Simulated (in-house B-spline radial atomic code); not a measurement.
A run on Tm⁻ that did not converge. Method: scalar-relativistic (X2C) BHandHLYP, spin-polarised, spherical fractional occupations, Fermi nucleus of rms radius 5.2256 fm; computed with an all-electron radial atomic-structure program (B-spline basis).

Command:
```bash
python run_scf.py task.json out
```
Settings (nuclear radius in fm, mass in u):
```
Z                69
configuration    [Xe] 4f14 6s2
hamiltonian      x2c
method           bhandhlyp
spin_polarised   True
nucleus          fermi
rms_radius       5.2256
atomic_mass      168.93422
speed_of_light   137.035999084
```

First and last ten iterations of the last attempt (damped for 15 steps, keeping 80 % of the old Fock matrix, then DIIS):
```
 iter        energy (Eh)    residual
    1      -13564.873831    4.91e-01
    2      -13449.875876    1.02e+00
    3      -13560.706896    4.10e-01
    4      -13565.124335    1.76e-01
    5      -13566.444788    7.26e-02
    6      -13566.737708    4.20e-02
    7      -13566.808974    3.11e-02
    8      -13566.843080    2.28e-02
    9      -13468.092288    8.91e-01
   10      -13556.420918    5.50e-01
  111      -13466.973986    9.00e-01
  112      -13466.938419    9.00e-01
  113      -13466.973772    9.00e-01
  114      -13466.655900    9.03e-01
  115      -13466.382533    9.07e-01
  116      -13466.461984    9.05e-01
  117      -13466.426678    9.06e-01
  118      -13466.653717    9.04e-01
  119      -13466.680706    9.03e-01
  120      -13565.702128    1.37e-01
 not converged after 120 iterations
```

The smallest residual met was 2.1e-02; the threshold is about 7e-07. No energy from this run should be used.Radii and densities under X2C are those of the two-component orbitals, without the picture-change correction, which makes inner s shells of heavy atoms about 5 % too small.

The run behind this lasted 4.3 s of wall time on one thread (processor not recorded).
